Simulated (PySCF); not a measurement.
## Electric field gradients of Ag(dadH)(NCS)2 (SMILES S=C=[N][Ag]1([N]=C=S)<-[NH]=CC=[NH]->1)

Geometry:
| atom | x (Å) | y (Å) | z (Å) |
| --- | --- | --- | --- |
| Ag1 | -0.238 | -0.240 | -0.050 |
| N2 | 1.923 | 0.369 | 0.803 |
| C3 | 2.360 | 1.489 | 0.394 |
| C4 | 1.442 | 2.388 | -0.347 |
| N5 | 0.352 | 1.916 | -0.798 |
| H6 | 2.628 | -0.196 | 1.280 |
| H7 | 3.390 | 1.843 | 0.560 |
| H8 | 1.753 | 3.437 | -0.478 |
| H9 | -0.230 | 2.607 | -1.273 |
| N10 | -2.270 | -0.378 | 0.822 |
| C11 | -3.055 | -1.257 | 0.846 |
| S12 | -4.113 | -2.497 | 0.854 |
| N13 | -0.349 | -2.283 | -0.875 |
| C14 | -1.206 | -3.092 | -0.866 |
| S15 | -2.418 | -4.182 | -0.830 |

Spin multiplicity 2.

Calculated values (PySCF 2.14 with density-fitted X2C routines): field gradients with picture change, PBE0/pcH-1 (dyall-v2z on Ag, pcH-1 with s functions decontracted on S), 2c X2C, spin–orbit coupling included (SNSO), isolated molecule, finite nuclei, PBE0-D3(BJ)/def2-SVP geometry.

Quadrupole moments (barn): 33S -0.0678, 14N 0.02044.

(1) Give Vzz, the asymmetry η and eQq/h.

(2) What do the heavy atoms' gradients become without picture change?

Answers

(1) 
| nucleus | atoms | Vzz (au) | η | eQq/h (MHz) |
| --- | --- | --- | --- | --- |
| 33S | S12/S15 | -2.230 | 0.69 | 35.5 |
| 14N | N2/N5 | -0.848 | 0.56 | -4.07 |
| 14N | N10/N13 | -0.477 | 0.92 | -2.29 |

(2) 
```tsv
atoms	with picture change	without
Ag1	0.764	0.918
```

Vzz in au. Without picture change the untransformed operator acts on decoupled orbitals, whose amplitude near the nucleus is too large.

Run time: the PySCF run behind this (15 atoms in its input) took 27 min of wall time on one thread of Arm Neoverse V2, with a peak memory of 2.7 GiB. The host was shared, so the time is rough.
